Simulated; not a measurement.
Reaction (substitution at a C–Si bond): `NC(O)[SiH2]S` + `SS` → `NC(O)SS` + `[SiH3]S`

Calculated with an electronic-structure code (gas phase, PBE0-D4/def2-TZVP geometries, no zero-point term in ΔE). CCSD(T)/CBS is the MP2 limit (def2-TZVPP, def2-QZVPP) plus CCSD(T) − MP2 in def2-TZVPP, frozen cores. This one scheme is used for every species. DFT in def2-TZVPP. B3LYP here is the variant with VWN-RPA as its local correlation; programs differ in this. HSE06 is defined as in plane-wave codes. One conformer a species, not always the lowest.

| level | ΔE (kJ/mol) | difference from CCSD(T)/CBS |
| --- | --- | --- |
| LDA (SPW92) | -2.1 | -5.4 |
| PBE-D4 | 0.8 | -2.5 |
| revPBE-D4 | -1.1 | -4.4 |
| BLYP-D4 | 2.2 | -1.1 |
| r2SCAN-D4 | -1.0 | -4.3 |
| B97M-V | -0.1 | -3.4 |
| PBE0-D4 | 2.1 | -1.2 |
| B3LYP-D4 | 3.7 | 0.4 |
| r2SCANh-D4 | -0.2 | -3.5 |
| r2SCAN0-D4 | 0.8 | -2.5 |
| HSE06-D4 | 2.1 | -1.2 |
| BHLYP-D4 | 5.0 | 1.7 |
| CAM-B3LYP-D4 | 5.3 | 2.0 |
| ωB97M-V | 5.5 | 2.2 |
| B2PLYP | 2.4 | -0.9 |
| PBE-QIDH | 1.1 | -2.2 |
| PBE | 0.7 | -2.6 |
| revPBE | 1.3 | -2.0 |
| r2SCAN | -1.2 | -4.5 |
| PBE0 | 1.9 | -1.4 |
| B3LYP | 3.8 | 0.5 |
| r2SCANh | -0.4 | -3.7 |
| HSE06 | 1.8 | -1.5 |
| BHLYP | 4.6 | 1.3 |
| CAM-B3LYP | 4.9 | 1.6 |
| RPA@PBE/def2-TZVPP | 3.9 | 0.6 |
| MP2/def2-SVP | -3.1 | -6.4 |
| CCSD/def2-SVP | 1.9 | -1.4 |
| CCSD(T)/def2-SVP | -0.7 | -4.0 |
| HF/def2-TZVPP | 4.0 | 0.7 |
| MP2/def2-TZVPP | 0.1 | -3.2 |
| SCS-MP2/def2-TZVPP | 1.4 | -1.9 |
| CCSD/def2-TZVPP | 6.0 | 2.7 |
| CCSD(T)/def2-TZVPP | 3.4 | 0.1 |
| HF/def2-QZVPP | 4.3 | 1.0 |
| MP2/def2-QZVPP | 0.2 | -3.1 |
| SCS-MP2/def2-QZVPP | 1.5 | -1.8 |
| HF/CBS(def2) | 4.3 | 1.0 |
| MP2/CBS(def2) | 0.0 | -3.3 |
| CCSD/CBS(def2) | 5.9 | 2.6 |
| CCSD(T)/CBS | 3.3 | 0 |

Largest T1 diagnostic among the species: 0.012.

Leaving LDA and LC-ωPBE aside and taking each functional with its dispersion term where it has one, the values spread over 6.7 kJ/mol, from revPBE-D4 to ωB97M-V. At CCSD(T), def2-SVP lies −4.0 kJ/mol from the extrapolated value and def2-TZVPP +0.1 kJ/mol.

CCSD(T)/CBS has its own doubt, a few kJ/mol and more with outer-core shells, so smaller differences from it don't rank the levels.

Wall times of runs on species here (4 to 12 atoms): revPBE-D4/def2-TZVPP single point (4 runs), 0.55 to 9 s each on 2 to 4 threads; LC-wPBE/def2-TZVPP single point (3 runs), 0.75 to 11 s each on 2 to 4 threads; PBE0-D4/def2-TZVPP single point (4 runs), 0.65 to 14 s each on 2 to 4 threads; r2SCANh-D4/def2-TZVPP single point (4 runs), 1.4 to 14 s each on 2 to 4 threads; CCSD(T)/def2-QZVPP single point, 21 s on 2 threads; PBE0-D4/def2-TZVP vibrational analysis (4 runs), 11 s to 6.7 min each on 2 to 4 threads. The processor was Arm Neoverse V2 (where recorded). Some hosts were shared, and the program was a development build.
